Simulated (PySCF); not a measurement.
TcO3(vinyl), C2H3O3Tc (singlet state).
SMILES: `C=[CH][Tc](=[O])(=[O])=[O]`

The closed-shell ground state was solved at several levels (PySCF, density fitting, gas phase). Geometry: PBE0-D3(BJ)/def2-SVP; no solvent, vibrations or thermal averaging. Atoms past krypton carry effective core potentials; spin–orbit coupling is left out.

| level | basis functions | HOMO (eV) | LUMO (eV) | gap (eV) | dipole (D) |
| --- | --- | --- | --- | --- | --- |
| PBE0/pcSseg-1 (def2-TZVP on Tc) | 140 | -9.04 | -3.70 | 5.34 | 3.38 |
| wB97X-D/pcSseg-1 (def2-TZVP on Tc) | 140 | -10.87 | -2.01 | 8.86 | 3.34 |

What might wB97X-D/def2-SVPD (167 basis functions) give for the same quantities?

HOMO -10.90 eV, LUMO -2.05 eV, gap 8.85 eV, dipole 3.40 D.

How far do the dipole and the HOMO energy spread over the levels?

The dipole runs from 3.34 to 3.40 D (mean 3.37 D) and the HOMO from -10.90 to -9.04 eV.

Wall-clock times with 9 atoms in the input: PBE0/pcSseg-1 Tc:def2-TZVP NMR shielding, 15 s; wB97X-D/pcSseg-1 Tc:def2-TZVP NMR shielding, 18 s; TDDFT wB97X-D/def2-SVPD, 2.8 min. They ran on one thread (processor not recorded). The times give a sense of scale, and aren't a controlled comparison.
